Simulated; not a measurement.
The numbers below are computed, except where a source is named.
Species: the promethium ion Pm4+. Configuration: [Xe] 4f3. Level of theory: Dirac Kohn-Sham, PBE, spin-unpolarised, spherical densities, point nucleus; open shells fill j = l - 1/2 first (a radial shooting solver on a logarithmic mesh with Libxc functionals).

Normalised radial functions P(r) = r R(r) (large component), r in bohr:

```
   r/bohr * 5s1/2, o 5p3/2, + 5d3/2 (the largest magnitude, 0.913, reaches the edge; | marks zero, & curves that meet)
 0.003956                             &  *
 0.006044                             &   *
  0.00931                             +o   *
  0.01423                             + o *
  0.02191                             + * o
  0.03349                           * |+    o
  0.05117                      *      | +    o
  0.07882                      *      |   &
   0.1204                          o  | *    +
   0.1855                   o         |     +    *
   0.2835                           o+| *
   0.4366             *     +         |            o
   0.6672                     +    *  |      o
     1.02          o                  |        +                *
     1.57  o                          |                      +  *
      2.4                o            |       *          +
    3.696                           o |*     +
    5.648                             &+
```

5s1/2: eigenvalue -84.950 eV, 4 radial nodes at r = 0.0284, 0.112, 0.294, 0.697 bohr, <r> = 1.37 bohr, 90 % of the charge inside 1.95 bohr. 5p3/2: eigenvalue -62.480 eV, 3 radial nodes at r = 0.102, 0.301, 0.755 bohr, <r> = 1.57 bohr, 90 % of the charge inside 2.26 bohr. 5d3/2 (empty): eigenvalue -36.781 eV, 2 radial nodes at r = 0.273, 0.827 bohr, <r> = 2.01 bohr, 90 % of the charge inside 2.96 bohr.

Timing: the calculation behind this took 0.16 s of wall time on one thread (processor not recorded).
